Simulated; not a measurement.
Species: Og. Configuration: [Rn] 5f14 6d10 7s2 7p6 (a chosen configuration; the ground configuration is not known). Calculated with a radial shooting solver on a logarithmic mesh with Libxc functionals: scalar-relativistic Kohn-Sham, Wu-Cohen GGA, spin-polarised, spherical densities, finite nucleus; Fermi nuclear charge, rms radius 6.14 fm (estimated from 0.836 A^(1/3) + 0.57 fm).

Unscreened Slater integrals over Kohn-Sham orbitals (cm^-1). They are taken over the spin-up orbitals.

\begin{tabular}{lr}
integral & value \\ \hline
F0(7p,7p) & 73741 \\
F2(7p,7p) & 39953 \\
F0(7p,7s) & 85612 \\
G1(7p,7s) & 40024 \\
F0(7p,6d) & 90492 \\
F2(7p,6d) & 30794 \\
G1(7p,6d) & 11702 \\
G3(7p,6d) & 9877.4 \\
F0(7s,7s) & 110230 \\
F0(7s,6d) & 124260 \\
G2(7s,6d) & 40641 \\
F0(6d,6d) & 152080 \\
F2(6d,6d) & 82180 \\
F4(6d,6d) & 56003 \\
\end{tabular}

The run behind this needed 0.37 s on one thread of Arm Neoverse V2. The host was shared with other jobs, which can slow a run.
